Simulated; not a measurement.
Input (B3LYP-D3(BJ)/def2-TZVP):

Input:
```yaml
crystal:
  periodic: [false, false, false]
  atoms:
    - {symbol: Br, position_ang: [0.42877912, 0.09205850, 0.55726937]}
    - {symbol: H, position_ang: [-0.38460798, 1.11982315, 1.13864595]}
    - {symbol: O, position_ang: [-1.38649416, -0.34871627, -1.87152684]}
    - {symbol: H, position_ang: [-1.80168252, -1.23196210, -1.90147051]}
    - {symbol: H, position_ang: [-0.97347071, -0.11130908, -2.72384759]}
    - {symbol: H, position_ang: [-0.75555457, -0.20886916, -1.04554114]}
basis:
  gaussian:
    orbitals: def2-TZVP
hamiltonian:
  xc: b3lyp
  dispersion: d3bj
total_charge: 1
phonons: {temperatures: {t_min: 298.15, t_max: 298.15, t_step: 100}}
```

Output:

```
Functional definition: B3LYP
integrals: 0.03 GiB planned
740 factors; their error is unknown
mean field: 0.27 GiB planned
mean field evaluation 1: about -72142.9680 eV, gradient 7.8e1 eV
mean field evaluation 2: about -72132.3189 eV, gradient 1.1e2 eV
mean field evaluation 4: about -72152.0488 eV, gradient 4.6e0 eV
mean field evaluation 8: about -72152.4259 eV, gradient 7.2e-2 eV
mean field evaluation 16: about -72152.4259 eV, gradient 2.7e-5 eV
mean field -72152.42592298 eV, -2651.5527459985 hartree, gradient 2.7e-5 eV, S^2 0.000000; 0 other end points of the search recorded, 0 dependent functions left out
the calculation of the forces begins
reference -72152.42612295 eV, -2651.5527533473 hartree; 23, 23 occupied and 80, 80 virtual orbitals, 740 factors
these checks for a lower state are left out or cut short: stability, starts, cluster_reference, orbital_swaps, neighbouring_geometries, increment
integrals: 0.03 GiB planned
740 factors; their error is unknown
mean field: 0.27 GiB planned
mean field -72152.42588557 eV, -2651.5527446238 hartree, gradient 1.0e-6 eV, S^2 0.000000; 0 other end points of the search recorded, 0 dependent functions left out
the calculation of the forces begins
reference -72152.42608558 eV, -2651.5527519743 hartree; 23, 23 occupied and 80, 80 virtual orbitals, 740 factors
these checks for a lower state are left out or cut short: stability, starts, cluster_reference, orbital_swaps, neighbouring_geometries, increment
integrals: 0.03 GiB planned
740 factors; their error is unknown
mean field: 0.27 GiB planned
mean field evaluation 32: about -72152.4258 eV, gradient 1.0e-6 eV
mean field -72152.42583355 eV, -2651.5527427123 hartree, gradient 1.0e-6 eV, S^2 0.000000; 0 other end points of the search recorded, 0 dependent functions left out
the calculation of the forces begins
reference -72152.42603348 eV, -2651.5527500594 hartree; 23, 23 occupied and 80, 80 virtual orbitals, 740 factors
these checks for a lower state are left out or cut short: stability, starts, cluster_reference, orbital_swaps, neighbouring_geometries, increment
integrals: 0.03 GiB planned
740 factors; their error is unknown
mean field: 0.27 GiB planned
mean field -72152.42596066 eV, -2651.5527473833 hartree, gradient 1.0e-6 eV, S^2 0.000000; 0 other end points of the search recorded, 0 dependent functions left out
the calculation of the forces begins
reference -72152.42616063 eV, -2651.5527547323 hartree; 23, 23 occupied and 80, 80 virtual orbitals, 740 factors
these checks for a lower state are left out or cut short: stability, starts, cluster_reference, orbital_swaps, neighbouring_geometries, increment
integrals: 0.03 GiB planned
740 factors; their error is unknown
mean field: 0.27 GiB planned
mean field -72152.42585873 eV, -2651.5527436375 hartree, gradient 1.0e-6 eV, S^2 0.000000; 0 other end points of the search recorded, 0 dependent functions left out
the calculation of the forces begins
reference -72152.42605869 eV, -2651.5527509860 hartree; 23, 23 occupied and 80, 80 virtual orbitals, 740 factors
these checks for a lower state are left out or cut short: stability, starts, cluster_reference, orbital_swaps, neighbouring_geometries, increment
integrals: 0.03 GiB planned
740 factors; their error is unknown
mean field: 0.27 GiB planned
mean field -72152.42586256 eV, -2651.5527437781 hartree, gradient 1.0e-6 eV, S^2 0.000000; 0 other end points of the search recorded, 0 dependent functions left out
the calculation of the forces begins
reference -72152.42606249 eV, -2651.5527511257 hartree; 23, 23 occupied and 80, 80 virtual orbitals, 740 factors
these checks for a lower state are left out or cut short: stability, starts, cluster_reference, orbital_swaps, neighbouring_geometries, increment
integrals: 0.03 GiB planned
[...]
mean field -72152.42590366 eV, -2651.5527452888 hartree, gradient 1.0e-6 eV, S^2 0.000000; 0 other end points of the search recorded, 0 dependent functions left out
the calculation of the forces begins
reference -72152.42610362 eV, -2651.5527526371 hartree; 23, 23 occupied and 80, 80 virtual orbitals, 740 factors
these checks for a lower state are left out or cut short: stability, starts, cluster_reference, orbital_swaps, neighbouring_geometries, increment
integrals: 0.03 GiB planned
740 factors; their error is unknown
mean field: 0.27 GiB planned
mean field -72152.42587657 eV, -2651.5527442932 hartree, gradient 1.0e-6 eV, S^2 0.000000; 0 other end points of the search recorded, 0 dependent functions left out
the calculation of the forces begins
reference -72152.42607647 eV, -2651.5527516395 hartree; 23, 23 occupied and 80, 80 virtual orbitals, 740 factors
these checks for a lower state are left out or cut short: stability, starts, cluster_reference, orbital_swaps, neighbouring_geometries, increment
integrals: 0.03 GiB planned
740 factors; their error is unknown
mean field: 0.27 GiB planned
mean field -72152.42589880 eV, -2651.5527451101 hartree, gradient 1.0e-6 eV, S^2 0.000000; 0 other end points of the search recorded, 0 dependent functions left out
the calculation of the forces begins
reference -72152.42609884 eV, -2651.5527524614 hartree; 23, 23 occupied and 80, 80 virtual orbitals, 740 factors
these checks for a lower state are left out or cut short: stability, starts, cluster_reference, orbital_swaps, neighbouring_geometries, increment
integrals: 0.03 GiB planned
740 factors; their error is unknown
mean field: 0.27 GiB planned
mean field evaluation 96: about -72152.4257 eV, gradient 1.2e-4 eV
mean field -72152.42569563 eV, -2651.5527376436 hartree, gradient 1.0e-6 eV, S^2 0.000000; 0 other end points of the search recorded, 0 dependent functions left out
the calculation of the forces begins
reference -72152.42589562 eV, -2651.5527449931 hartree; 23, 23 occupied and 80, 80 virtual orbitals, 740 factors
these checks for a lower state are left out or cut short: stability, starts, cluster_reference, orbital_swaps, neighbouring_geometries, increment
integrals: 0.03 GiB planned
740 factors; their error is unknown
mean field: 0.27 GiB planned
mean field -72152.42574560 eV, -2651.5527394802 hartree, gradient 1.0e-6 eV, S^2 0.000000; 0 other end points of the search recorded, 0 dependent functions left out
the calculation of the forces begins
reference -72152.42594556 eV, -2651.5527468284 hartree; 23, 23 occupied and 80, 80 virtual orbitals, 740 factors
these checks for a lower state are left out or cut short: stability, starts, cluster_reference, orbital_swaps, neighbouring_geometries, increment
integrals: 0.03 GiB planned
740 factors; their error is unknown
mean field: 0.27 GiB planned
mean field -72152.42587701 eV, -2651.5527443094 hartree, gradient 1.0e-6 eV, S^2 0.000000; 0 other end points of the search recorded, 0 dependent functions left out
the calculation of the forces begins
reference -72152.42607698 eV, -2651.5527516581 hartree; 23, 23 occupied and 80, 80 virtual orbitals, 740 factors
these checks for a lower state are left out or cut short: stability, starts, cluster_reference, orbital_swaps, neighbouring_geometries, increment
integrals: 0.03 GiB planned
740 factors; their error is unknown
mean field: 0.27 GiB planned
mean field -72152.42590657 eV, -2651.5527453957 hartree, gradient 1.0e-6 eV, S^2 0.000000; 0 other end points of the search recorded, 0 dependent functions left out
the calculation of the forces begins
reference -72152.42610655 eV, -2651.5527527446 hartree; 23, 23 occupied and 80, 80 virtual orbitals, 740 factors
these checks for a lower state are left out or cut short: stability, starts, cluster_reference, orbital_swaps, neighbouring_geometries, increment
integrals: 0.03 GiB planned
740 factors; their error is unknown
mean field: 0.27 GiB planned
mean field -72152.42579389 eV, -2651.5527412546 hartree, gradient 1.0e-6 eV, S^2 0.000000; 0 other end points of the search recorded, 0 dependent functions left out
the calculation of the forces begins
reference -72152.42599381 eV, -2651.5527486018 hartree; 23, 23 occupied and 80, 80 virtual orbitals, 740 factors
these checks for a lower state are left out or cut short: stability, starts, cluster_reference, orbital_swaps, neighbouring_geometries, increment
integrals: 0.03 GiB planned
740 factors; their error is unknown
mean field: 0.27 GiB planned
mean field evaluation 128: about -72152.0809 eV, gradient 4.6e-1 eV
mean field -72152.42581293 eV, -2651.5527419546 hartree, gradient 1.0e-6 eV, S^2 0.000000; 0 other end points of the search recorded, 0 dependent functions left out
the calculation of the forces begins
reference -72152.42601295 eV, -2651.5527493049 hartree; 23, 23 occupied and 80, 80 virtual orbitals, 740 factors
these checks for a lower state are left out or cut short: stability, starts, cluster_reference, orbital_swaps, neighbouring_geometries, increment
integrals: 0.03 GiB planned
740 factors; their error is unknown
mean field: 0.27 GiB planned
mean field -72152.42588918 eV, -2651.5527447564 hartree, gradient 1.0e-6 eV, S^2 0.000000; 0 other end points of the search recorded, 0 dependent functions left out
the calculation of the forces begins
reference -72152.42608913 eV, -2651.5527521047 hartree; 23, 23 occupied and 80, 80 virtual orbitals, 740 factors
these checks for a lower state are left out or cut short: stability, starts, cluster_reference, orbital_swaps, neighbouring_geometries, increment
integrals: 0.03 GiB planned
740 factors; their error is unknown
mean field: 0.27 GiB planned
mean field -72152.42592203 eV, -2651.5527459636 hartree, gradient 1.0e-6 eV, S^2 0.000000; 0 other end points of the search recorded, 0 dependent functions left out
the calculation of the forces begins
reference -72152.42612201 eV, -2651.5527533128 hartree; 23, 23 occupied and 80, 80 virtual orbitals, 740 factors
these checks for a lower state are left out or cut short: stability, starts, cluster_reference, orbital_swaps, neighbouring_geometries, increment
integrals: 0.03 GiB planned
740 factors; their error is unknown
mean field: 0.27 GiB planned
mean field -72152.42590495 eV, -2651.5527453361 hartree, gradient 1.0e-6 eV, S^2 0.000000; 0 other end points of the search recorded, 0 dependent functions left out
the calculation of the forces begins
reference -72152.42610493 eV, -2651.5527526853 hartree; 23, 23 occupied and 80, 80 virtual orbitals, 740 factors
these checks for a lower state are left out or cut short: stability, starts, cluster_reference, orbital_swaps, neighbouring_geometries, increment
integrals: 0.03 GiB planned
740 factors; their error is unknown
mean field: 0.27 GiB planned
mean field evaluation 160: about -72152.4259 eV, gradient 1.2e-4 eV
mean field -72152.42590466 eV, -2651.5527453253 hartree, gradient 1.0e-6 eV, S^2 0.000000; 0 other end points of the search recorded, 0 dependent functions left out
the calculation of the forces begins
reference -72152.42610462 eV, -2651.5527526736 hartree; 23, 23 occupied and 80, 80 virtual orbitals, 740 factors
these checks for a lower state are left out or cut short: stability, starts, cluster_reference, orbital_swaps, neighbouring_geometries, increment
integrals: 0.03 GiB planned
740 factors; their error is unknown
mean field: 0.27 GiB planned
mean field -72152.42588183 eV, -2651.5527444865 hartree, gradient 1.0e-6 eV, S^2 0.000000; 0 other end points of the search recorded, 0 dependent functions left out
the calculation of the forces begins
reference -72152.42608180 eV, -2651.5527518353 hartree; 23, 23 occupied and 80, 80 virtual orbitals, 740 factors
these checks for a lower state are left out or cut short: stability, starts, cluster_reference, orbital_swaps, neighbouring_geometries, increment
integrals: 0.03 GiB planned
740 factors; their error is unknown
mean field: 0.27 GiB planned
mean field -72152.42588913 eV, -2651.5527447546 hartree, gradient 1.0e-6 eV, S^2 0.000000; 0 other end points of the search recorded, 0 dependent functions left out
the calculation of the forces begins
reference -72152.42608910 eV, -2651.5527521033 hartree; 23, 23 occupied and 80, 80 virtual orbitals, 740 factors
Total energy: -72152.53496648 eV, -2651.5567532735 hartree
Atom 0 at     0.428779     0.092059     0.557269 Å, force     0.000005    -0.000031    -0.000038 eV/Å
Atom 1 at    -0.384608     1.119823     1.138646 Å, force    -0.000006    -0.000002    -0.000009 eV/Å
Atom 2 at    -1.386494    -0.348716    -1.871527 Å, force    -0.000345    -0.000274    -0.000721 eV/Å
Atom 3 at    -1.801683    -1.231962    -1.901471 Å, force     0.000163     0.000232     0.000244 eV/Å
Atom 4 at    -0.973471    -0.111309    -2.723848 Å, force     0.000041     0.000066     0.000366 eV/Å
Atom 5 at    -0.755555    -0.208869    -1.045541 Å, force     0.000142     0.000011     0.000158 eV/Å
Dipole moment:    -0.871874    -0.303233    -1.291275 e Å
Vibrations: 135.19 234.22 349.88 354.03 530.68 975.45 1593.12 1636.58 2428.03 2562.98 3635.35 3713.97 cm⁻¹, zero-point energy 1.125125 eV
```

It need not be the lowest isomer of its formula.
